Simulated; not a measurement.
Mn(dadMe)Br2 (C4H8Br2MnN2), relaxed as a quartet with UKS PBE-D4/def2-SVP, starting from the PBE-D4/def2-SVP geometry of the neutral sextet. Force threshold 0.03 eV/Å.

The charge 0 quartet is spin-contaminated (final ⟨S²⟩ up to 4.24, 3.75 for a pure state). At PBE0-D4/def2-TZVP a sextet of charge 0 lies 0.57 eV below the quartet, each at its own geometry.

Start:

Cartesian coordinates in Å:
```
Mn 0.1073 0.7095 1.3658
N -1.2861 -0.3709 0.1718
C -2.5749 -0.8508 0.6211
C -0.7547 -0.8099 -0.9369
C 0.5793 -0.3466 -1.2829
N 1.2700 0.2710 -0.3634
C 2.5709 0.8309 -0.6592
H -2.4453 -1.3032 1.6271
H -3.0262 -1.5928 -0.0722
H -3.2670 0.0085 0.7451
H -1.2887 -1.5146 -1.6059
H 0.9787 -0.5166 -2.3033
H 2.8849 0.6637 -1.7120
H 2.5373 1.9198 -0.4432
H 3.3269 0.3934 0.0263
Br -0.0298 -0.5519 3.3709
Br 0.4175 3.0604 1.4511
```

Question: Estimate the energy that the relaxation releases and the steps that it takes.

Answer: 68.5 kJ/mol, in 9 steps; 67 s on 4 threads of Arm Neoverse V2 on a shared host. No frequencies were taken in this run, so the end may be a saddle point.

Question: Does the start keep its bonding and symmetry?

Answer: By distances, no bond broke or formed. The bond that changes most is Mn1–N2, from 2.13 to 1.96 Å (atoms count from 1). Point group C2 at the start, C2 at the end, both within 0.05 Å.

Question: Predict the relaxed structure.

Answer: 
```xyz
17

Mn    0.095    0.626    1.204
N    -1.145   -0.524    0.222
C    -2.467   -0.915    0.676
C    -0.730   -0.859   -1.008
C     0.542   -0.374   -1.361
N     1.127    0.409   -0.444
C     2.467    0.919   -0.669
H    -2.386   -1.499    1.616
H    -2.997   -1.511   -0.097
H    -3.078   -0.019    0.911
H    -1.358   -1.468   -1.679
H     1.042   -0.610   -2.316
H     2.858    0.599   -1.658
H     2.466    2.026   -0.601
H     3.160    0.555    0.119
Br   -0.581   -0.085    3.336
Br    0.983    2.730    1.748
```
Bond lengths: 4 × C–N 1.34 to 1.45 Å; 2 × Mn–N 1.96 Å; 2 × Br–Mn 2.35 Å; 1 × C–C 1.41 Å; 8 × C–H 1.10 to 1.11 Å.
